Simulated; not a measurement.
`[CH3][GaH][SiH2]S`. The species carries charge 0 and has multiplicity 1. Geometry: relaxed with PBE0-D4/def2-TZVP. It is one conformer, not always the lowest.

```xyz
11

C     0.585   -0.420   -1.932
Ga    0.801   -0.365    0.023
Si   -1.115   -0.347    1.407
S    -0.716    1.809    1.052
H     1.208    0.336   -2.411
H    -0.454   -0.264   -2.225
H     0.900   -1.400   -2.302
H     2.170   -0.120    0.755
H    -1.200   -0.581    2.874
H    -2.467   -0.525    0.814
H     0.286    1.878    1.945
```

(1) What is the dipole moment at PBE/def2-TZVPP? (Estimate.)

(2) And with r2SCAN, B3LYP, ωB97M-V? (Estimate.)

(3) Give the Mulliken charges with PBE, r2SCAN, B3LYP in def2-TZVPP. (Best estimate.)

Results:

(1) The program gave: 0.60 D, with components (0.08, -0.59, 0.09) D in this frame, pointing from negative to positive charge.

(2) Computed: r2SCAN 0.69 D, B3LYP 0.81 D, ωB97M-V 0.92 D.

(3) The program gave:
```
atom    PBE  r2SCAN  B3LYP
  C1  -0.36   -0.29  -0.37
 Ga2   0.14    0.19   0.17
 Si3   0.12    0.19   0.19
  S4  -0.24   -0.26  -0.27
  H5   0.10    0.08   0.10
  H6   0.10    0.07   0.10
  H7   0.10    0.07   0.09
  H8  -0.04   -0.06  -0.05
  H9  -0.04   -0.06  -0.05
 H10  -0.03   -0.05  -0.04
 H11   0.14    0.13   0.13
```

B3LYP here is the variant with VWN-RPA as its local correlation; programs differ in this.

Wall-clock times of runs on this molecule (11 atoms): PBE0-D4/def2-TZVPP single point, 3.3 s; wB97M-V/def2-TZVPP single point, 12 s; PBE0-D4/def2-TZVP relaxation, 48 s. They ran on 4 threads of Arm Neoverse V2. The hosts were shared, and the program was a development build.
